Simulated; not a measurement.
The numbers below are computed, except where a source is named.
Task: The table gives one normalised radial function P(r) = r R(r) of Es18+ in [Hg] 5f1 (r in bohr). Level of theory: non-relativistic Kohn-Sham, LB94 model potential, spin-polarised, spherical densities, point nucleus; open shells are filled with parallel spins first (spin-orbit coupling, left out, can overturn this in heavy ions); relativity is left out, which matters for an element this heavy (a radial shooting solver on a logarithmic mesh with Libxc functionals).

r,P
0.001029,0.0026
0.001362,0.0046
0.001802,0.0078
0.002384,0.0133
0.003154,0.0224
0.004207,0.0377
0.005566,0.0616
0.007364,0.0984
0.009744,0.1523
0.01289,0.2257
0.01706,0.3151
0.02257,0.4030
0.0301,0.4510
0.03983,0.3933
0.0527,0.1737
0.06973,-0.1962
0.09226,-0.5506
0.1221,-0.5818
0.1615,-0.0876
0.2154,0.6616
0.285,0.8503
0.3771,0.0743
0.499,-1.0552
0.6603,-1.4924
0.8736,-1.0448
1.156,-0.4011
1.542,-0.0738
2.04,-0.0060
2.699,-0.0002
3.571,0.0000

Which n and l does it have? It may be an empty orbital.

Result: n = 5, l = 1: the number of nodes gives n - l - 1 = 3, the rise at small r (about r^(l+1)) gives l, and the extent must fit the shell. The curve is that of 5p up; the table hardly tells the two spins apart. 5p up: eigenvalue -617.00 eV, 3 radial nodes at r = 0.0607, 0.167, 0.384 bohr, <r> = 0.672 bohr, 90 % of the charge inside 0.945 bohr.

The calculation behind this took 0.32 s (wall time) on one thread (processor not recorded).
